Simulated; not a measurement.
Reactions of ClH₆NSi₂ (`[SiH3]N[SiH2]Cl`).

Calculated with an electronic-structure code (gas phase, PBE0-D4/def2-TZVP geometries, no zero-point term in ΔE). CBS: MP2 limit from def2 TZ/QZ plus the TZ coupled-cluster correction, frozen cores. This one scheme is used for every species. DFT in def2-TZVPP. B3LYP here is the variant with VWN-RPA as its local correlation; programs differ in this. No spin–orbit coupling; open shells (•) take unrestricted orbitals. Each species was taken in one conformer, which may not be the lowest.

```
                                                                     reaction  B3LYP-D4 (eV)  r2SCAN-D4 (eV)  CCSD(T)/CBS(def2) (eV)
                      `[SiH3]N[SiH2]Cl` + ethanol → `CCO[SiH2]Cl` + `N[SiH3]`          -0.37           -0.37                   -0.35
                        `[SiH3]N[SiH2]Cl` + CH₃NH₂ → `CN[SiH2]Cl` + `N[SiH3]`           0.05            0.04                    0.07
`[SiH3]N[SiH2]Cl` + `N[Si](Cl)(Cl)Cl` → `Cl[SiH2]N[Si](Cl)(Cl)Cl` + `N[SiH3]`           0.05            0.07                    0.06
               `[SiH3]N[SiH2]Cl` + `[SiH3]Cl` → `[SiH3]N[SiH2][SiH2]Cl` + HCl           1.16            1.18                    1.20
                       `[SiH3]N[SiH2]Cl` + `[OH]`• → `[SiH2]N[SiH2]Cl`• + H₂O          -1.21           -1.28                   -1.27
                               `[SiH3]N[SiH2]Cl` + H₂ → `[SiH3]N[SiH3]` + HCl           0.96            1.02                    0.97
                      `[SiH3]N[SiH2]Cl` + `[CH3]`• → `[SiH2]N[SiH2]Cl`• + CH₄          -0.74           -0.71                   -0.68
                            `[SiH3]N[SiH2]Cl` + PH₃ → `P[SiH2]Cl` + `N[SiH3]`           0.57            0.51                    0.56
    `[SiH3]N[SiH2]Cl` + `C=CN[SiH2]Cl` → `C=CN([SiH2]Cl)[SiH2]Cl` + `N[SiH3]`           0.18            0.20                    0.15
                              `[SiH3]N[SiH2]Cl` + H₂ → `[SiH3]Cl` + `N[SiH3]`           0.57            0.58                    0.58
```

Largest T1 diagnostic: 0.013, for `[SiH2]N[SiH2]Cl`•.

Wall-clock times of runs on species here (2 to 14 atoms): PBE0-D4/def2-TZVPP single point (22 runs), 0.05 to 10 s each on 2 to 4 threads, plus one NVIDIA H100 GPU for 2 of the runs; PBE0-D4/def2-TZVP vibrational analysis (21 runs), 0.15 s to 5.1 min each on 2 to 4 threads, plus one NVIDIA H100 GPU for one of the runs. They ran on various AMD EPYC, Arm Neoverse and Intel Xeon processors (where recorded). Some hosts and some GPUs were shared with other jobs. The program was a development build.
